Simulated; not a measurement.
Reactions of C₂H₆O₂Si (`CO[Si]OC`).

Program: an electronic-structure code. Geometries: PBE0-D4/def2-TZVP. ΔE: electronic, gas phase. CCSD(T)/CBS is the MP2 limit (def2-TZVPP, def2-QZVPP) plus CCSD(T) − MP2 in def2-TZVPP, frozen cores. This one scheme is used for every species. Functionals use def2-TZVPP. def2 core potentials past Kr. For Br, Ge, W outer-core shells are correlated without core-valence functions, which leaves a few kJ/mol of doubt a bond. Scalar relativity is left out up to krypton. Each species was taken in one conformer, which may not be the lowest.

```tsv
reaction	MP2/CBS(def2) (eV)	ωB97X-V (eV)	CCSD(T)/CBS(def2) (eV)
`CO[Si]OC` + `[NH2][W]([OH])(=[S])=[S]` → `CO[Si]O` + `C[O][W]([NH2])(=[S])=[S]`	-0.30	-0.25	-0.27
`CO[Si]OC` + `Cl[Si]Br` → `CO[Si]Br` + `CO[Si]Cl`	-0.39	-0.38	-0.37
`CO[Si]OC` → `O=C(O)C[SiH3]`	0.46	0.35	0.50
`CO[Si]OC` + HBr → `CO[Si]Br` + CH₃OH	-0.15	-0.07	-0.12
`CO[Si]OC` + NH₃ → `CO[Si]N` + CH₃OH	0.32	0.31	0.31
`CO[Si]OC` + `C=C=CN` → `CO[Si]N` + `C=C=COC`	0.29	0.29	0.28
`CO[Si]OC` + `NBO` → `CNBO` + `CO[Si]O`	-0.37	-0.32	-0.35
`CO[Si]OC` → `CC(=O)O[SiH3]`	-0.47	-0.54	-0.41
`CO[Si]OC` + `[CH3][GeH]([SH])[Cl]` → `C[S][GeH]([CH3])[Cl]` + `CO[Si]O`	-0.60	-0.46	-0.54
`CO[Si]OC` + `O[Si]Br` → `CO[Si]Br` + `CO[Si]O`	-0.20	-0.17	-0.19
```

Largest T1 diagnostic: 0.022, for `[NH2][W]([OH])(=[S])=[S]`.

Wall-clock times of runs on species here: PBE0-D4/def2-TZVP vibrational analysis (18 runs), 3.5 s to 3.5 min each. They ran on 2 to 8 threads of various AMD EPYC and Arm Neoverse processors (where recorded), plus one NVIDIA H100 GPU for 2 of the runs. Some shared hosts and GPUs; development build.
